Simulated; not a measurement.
`NC1=C[SiH]1[SiH3]` + `CC(=N)O` → `C/C(O)=N\[SiH3]` + `NC1=C[SiH2]1`  (cleavage of the Si–Si bond)

Gas-phase electronic energies from the program, PBE0-D4/def2-TZVP geometries. CCSD(T)/CBS is the MP2 limit (def2-TZVPP, def2-QZVPP) plus CCSD(T) − MP2 in def2-TZVPP, frozen cores. DFT in def2-TZVPP. Each species was taken in one conformer, which may not be the lowest.

`NC1=C[SiH]1[SiH3]`:

Z-matrix (Å, degrees):
```
Si
Si 1 2.336
C 1 1.820 2 120.7
C 1 1.802 2 122.3 3 51.4
H 1 1.493 2 112.5 3 -150.1
H 2 1.490 1 111.0 3 -143.8
H 2 1.487 1 109.5 3 -23.8
H 2 1.490 1 111.3 3 96.5
N 3 1.347 1 152.8 2 -70.3
H 4 1.081 1 153.6 2 77.2
H 9 1.007 3 119.5 1 -170.9
H 9 1.003 3 119.1 1 -17.1
```

`CC(=N)O`:

Z-matrix (Å, degrees):
```
C
C 1 1.493
H 1 1.092 2 109.8
H 1 1.092 2 109.8 3 117.7
H 1 1.088 2 111.1 3 -121.1
N 2 1.263 1 129.2 3 121.0
O 2 1.346 1 111.4 3 -59.0
H 6 1.014 2 111.4 1 0.0
H 7 0.967 2 106.0 1 180.0
```

`C/C(O)=N\[SiH3]`:

Cartesian coordinates in Å:
```
C 0.056 1.507 0.473
C -0.423 0.562 -0.582
O -1.085 1.230 -1.546
N -0.286 -0.687 -0.660
Si 0.479 -1.833 0.360
H -0.797 2.034 0.905
H 0.596 0.982 1.257
H 0.705 2.260 0.021
H -1.363 0.561 -2.188
H -0.533 -2.832 0.791
H 1.110 -1.256 1.586
H 1.537 -2.527 -0.418
```

`NC1=C[SiH2]1`:

```xyz
9

N    -1.327    1.034    0.149
C    -0.222    0.268    0.052
C     1.092    0.349    0.327
Si    0.690   -1.214   -0.448
H    -1.305    1.869    0.711
H    -2.226    0.613    0.012
H     1.759    1.078    0.767
H     0.568   -2.488    0.309
H     0.972   -1.510   -1.878
```

(1) Is it downhill or uphill in electronic energy at CCSD(T)/CBS, and by how much? (Best estimate.)

(2) What do these levels give: ωB97X-V, ωB97M-V, HF/def2-TZVPP, MP2/def2-TZVPP, HF/CBS(def2), MP2/CBS(def2)? (Estimate.)

Largest T1 diagnostic among the species: 0.014.

## Answers

(1) The calculation gave: Downhill: ΔE = -9.5 kcal/mol.

(2) Computed: ωB97X-V -9.6, ωB97M-V -10.8, HF/def2-TZVPP -13.5, MP2/def2-TZVPP -11.3, HF/CBS(def2) -13.8, MP2/CBS(def2) -11.6 kcal/mol.

From PBE to PBE0 (25 % exact exchange), in def2-TZVPP and without D4, ΔE moves by −1.2 kcal/mol. In def2-TZVPP, CCSD(T) changes the Hartree–Fock value by +4.2 kcal/mol (the triples alone add +0.5 kcal/mol) and MP2 changes it by +2.2 kcal/mol.

Wall times of runs on species here (9 to 12 atoms): PBE0-D4/def2-TZVPP single point (4 runs), 2.6 to 3.5 s each on 2 to 4 threads; wB97X-V/def2-TZVPP single point (4 runs), 7.5 to 9 s each on 2 to 4 threads; wB97M-V/def2-TZVPP single point (4 runs), 9.5 to 13 s each on 2 to 4 threads; MP2/def2-QZVPP single point (4 runs), 18 to 27 s each on 2 to 4 threads; PBE0-D4/def2-TZVP vibrational analysis (2 runs), 94 s to 2 min each on 2 threads; CCSD(T)/def2-TZVPP single point (4 runs), 62 s to 3.3 min each on 2 to 4 threads. The processor was Arm Neoverse V1. The hosts were shared, so the times are rough. The program was a development build.
